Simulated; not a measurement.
Isolated molecules relaxed with PBE0-D4/def2-TZVP; ΔE leaves out vibrations. CBS: MP2 limit from def2 TZ/QZ plus the TZ coupled-cluster correction, frozen cores. Functionals use def2-TZVPP. For Ge outer-core shells are correlated without core-valence functions, which leaves a few kJ/mol of doubt a bond. Scalar relativity is left out up to krypton. Each species was taken in one conformer, which may not be the lowest.

`[SiH3][CH]1[CH2][GeH2]1` + `N=[C]1[CH2][GeH2]1` → `[SiH3]/N=[C]1/[CH2][GeH2]1` + `[CH2]1[CH2][GeH2]1`  (ligand exchange at the Si–C bond)

Is it downhill or uphill in electronic energy at CCSD(T)/CBS, and by how much? (An estimate is asked.)

The program gave: Downhill: ΔE = -8.9 kcal/mol.

What do these levels give: PBE-D4, B2PLYP, PBE, PBE0, CCSD/def2-TZVPP, HF/CBS(def2)? (Estimate.)

Computed: PBE-D4 -9.4, B2PLYP -10.8, PBE -9.7, PBE0 -9.1, CCSD/def2-TZVPP -8.6, HF/CBS(def2) -11.0 kcal/mol.

Largest T1 diagnostic among the species: 0.014.

In def2-TZVPP, CCSD(T) changes the Hartree–Fock value by +1.9 kcal/mol (the triples alone add −0.2 kcal/mol) and MP2 changes it by +1.2 kcal/mol.

Wall-clock times of runs on species here (9 to 12 atoms): PBE-D4/def2-TZVPP single point (4 runs), 2.2 to 3.1 s each; PBE0-D4/def2-TZVP vibrational analysis (3 runs), 2.1 to 3.2 min each. They ran on 2 to 4 threads of various AMD EPYC, Arm Neoverse and Intel Xeon processors. The hosts were shared with other jobs. The program was a development build.
